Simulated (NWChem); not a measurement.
Species: bifluoride (HF₂ anion); SMILES of its parts F.[F-]

```xyz
3

F      0.0000     0.0000    -1.1503
H      0.0000     0.0000     0.0000
F      0.0000     0.0000     1.1503
```
Atoms are numbered in this order, from 1.

Results from NWChem. Geometry: optimised at B3LYP/def2-SVPD. Level: B3LYP/aug-cc-pVDZ with COSMO at NWChem's default radii, gas-phase geometry; the question gives the dielectric constant. Reactions with the solvent are ignored.

Estimate the computed values for dielectric constant 46.7. Quantities: electrostatic solvation energy (kcal/mol).


* **electrostatic solvation energy (kcal/mol)**: -70.3
